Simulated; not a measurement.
The same group exchange along the group Sc, Y.

Isolated molecules relaxed with PBE0-D4/def2-TZVP; ΔE leaves out vibrations. CCSD(T)/CBS adds triple-zeta CCSD(T) − MP2 to the extrapolated MP2 energy (def2 sets, frozen cores). Elements past krypton have def2 core potentials. For Sc, Y outer-core shells are correlated without core-valence functions, which leaves a few kJ/mol of doubt a bond. Scalar relativity is left out up to krypton. One conformer a species, not always the lowest.

```csv
reaction,CCSD(T)/CBS(def2) (kJ/mol)
`C[O][Sc]([NH2])[NH2]` + `C=COC` → `C=C(C)OC` + `[NH2][Sc]([NH2])[OH]`,?
`C[O][Y]([NH2])[NH2]` + `C=COC` → `C=C(C)OC` + `[NH2][Y]([NH2])[OH]`,-76
```

Fill in the missing values. (Estimate.)

The calculation gave: `C[O][Sc]([NH2])[NH2]` + `C=COC` → `C=C(C)OC` + `[NH2][Sc]([NH2])[OH]`: -72.6 kJ/mol.

Largest T1 diagnostic: 0.015, for `[NH2][Sc]([NH2])[OH]`.

Wall times of runs on species here: PBE0-D4/def2-TZVP vibrational analysis (6 runs), 76 s to 7 min each. They ran on 2 to 4 threads of various AMD EPYC and Arm Neoverse processors (where recorded). Some shared hosts; development build.
